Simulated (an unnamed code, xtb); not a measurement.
PBE against CCSD(T) for [H3O2]+, multiplicity 1. Each level is taken at its own relaxed geometries (xtb for GFN2-xTB; the unnamed code for the rest; where no basis is named, def2-TZVP; correlated levels with the program's default frozen cores; DFT functionals carry a dispersion term only where D3 is named; B3LYP without a tag has the VWN-RPA local term).

The structure compared is the lowest at CCSD(T) among those that both levels reach and that pass the checks made (modes over 15 cm⁻¹, clear bonding, no singlet with degenerate open orbitals and, where defined, T1 under 0.022 for singlets or 0.03 for open shells and <S²> within 0.1 of the pure value). Its geometry at PBE:

```xyz
5

O     -0.7733    -0.4130    -0.4118
O      0.4162     0.2295     0.1571
H     -1.3814    -0.3624     0.3716
H      1.1384    -0.4520     0.0601
H      0.6001     0.9981    -0.4519
```
Charge +1, spin multiplicity 1.

```csv
quantity,GFN2-xTB,B3LYP/6-31G*,HF/6-31G*,HF/STO-3G,PBE,r2SCAN0,MP2,CCSD(T)
"O[OH2+] (Cs) above O[OH2+] (Cs) [another conformation, H–O–O–H torsions 63/64° against 122°] (kcal/mol)",8.0,7.5,6.8,7.7,6.4,6.1,6.7,?
mean O–H bond (Å),0.995,0.992,0.969,1.007,0.996,0.978,0.988,?
mean O–O bond (Å),1.418,1.463,1.410,1.428,1.467,1.424,1.439,?
highest mode (cm⁻¹),3288,3570,3917,4198,3494,3716,3638,?
harmonic zero-point energy (kcal/mol),21.66,24.64,26.92,28.36,23.91,25.44,24.86,?
```

Estimate the withheld CCSD(T) values from the levels shown.


- O[OH2+] (Cs) above O[OH2+] (Cs) [another conformation, H–O–O–H torsions 63/64° against 122°] (kcal/mol), CCSD(T): 6.7
- mean O–H bond (Å), CCSD(T): 0.987
- mean O–O bond (Å), CCSD(T): 1.459
- highest mode (cm⁻¹), CCSD(T): 3622
- harmonic zero-point energy (kcal/mol), CCSD(T): 24.72

PBE − CCSD(T): O[OH2+] (Cs) above O[OH2+] (Cs) [another conformation, H–O–O–H torsions 63/64° against 122°] (kcal/mol) -0.2; mean O–H bond (Å) +0.009; mean O–O bond (Å) +0.007; highest mode (cm⁻¹) -128; harmonic zero-point energy (kcal/mol) -0.81.

Energy differences are electronic, without zero-point terms. The ab initio and DFT runs are restricted. Only some starts were tried; other isomers or loose complexes may lie lower. Modes are matched by rank, not by symmetry. 

CCSD(T) is a level with limits of its own, so these are differences from it and not errors. Differences are taken before rounding.
Bonds are judged by distance (1.2 times the sum of covalent radii, 1.32 for bridging hydrogen, 1.5 where pieces are held stiffly; atoms across a flat four-ring of two O, N, S or halogen bridges, and doubly bridged s-block atoms, are not joined).
